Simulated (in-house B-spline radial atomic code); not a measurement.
Configurations of the einsteinium ion Es⁴⁺, with energies counted from [Rn] 5f9. All numbers are computed (Dirac-Hartree-Fock, average of configuration; Fermi nucleus of rms radius 5.85048 fm) with a radial B-spline atomic code at the basis-set limit, not measured. Energies include first-order Breit, QED and recoil terms.

Occupations are held fixed; configurations that lie above the ionisation limit could autoionise.

| configuration | E - E(ref) (eV) | highest orbital | its <r> (bohr) |
| --- | --- | --- | --- |
| [Rn] 5f8 5g1 | 42.095 | 5g7/2 | 5.401 |
| [Rn] 5f8 9p1 | 44.247 | 9p3/2 | 8.912 |
| [Rn] 5f8 10p1 | 47.588 | 10p3/2 | 12.52 |
| [Rn] 5f8 10d1 | 49.044 | 10d5/2 | 14.68 |
| [Xe] 4f14 5d10 5f9 6s2 6p5 8g1 | 68.47 | 8g7/2 | 16.93 |
| [Xe] 4f14 5d9 5f9 6s2 6p6 8s1 | 173.1 | 8s1/2 | 4.947 |
| [Xe] 4f14 5d9 5f9 5g1 6s2 6p6 | 180.42 | 5g7/2 | 5.4 |
| [Xe] 4f14 5d9 5f9 6s2 6p6 7g1 | 187.11 | 7g7/2 | 12.47 |

Task: Order these further configurations by energy, lowest first.
A. [Xe] 4f14 5d10 5f9 6s2 6p5 7s1
B. [Xe] 4f14 5d10 5f9 6s2 6p5 9g1
C. [Xe] 4f14 5d9 5f9 6s2 6p6 9p1
D. [Xe] 4f14 5d10 5f10 6s2 6p5
E. [Xe] 4f14 5d10 5f9 6s2 6p5 8s1

Result: D (20.591 eV), A (35.722 eV), E (52.97 eV), B (69.599 eV), C (182.56 eV).

Task: How far above the reference does [Xe] 4f14 5d10 5f9 6s2 6p5 6d1 lie?

Result: 33.551 eV; its least bound orbital is 6d5/2 with <r> = 2.155 bohr.

Task: How far above the reference does [Rn] 5f8 6g1 lie?

Result: 46.252 eV; its least bound orbital is 6g7/2 with <r> = 8.629 bohr.

Task: How far above the reference does [Rn] 5f8 7p1 lie?

Result: 25.673 eV; its least bound orbital is 7p3/2 with <r> = 3.472 bohr.

Run times: 17 timed runs behind this took 1.6 to 7.7 s of wall time each (median 3.5 s), on one thread (processor not recorded).
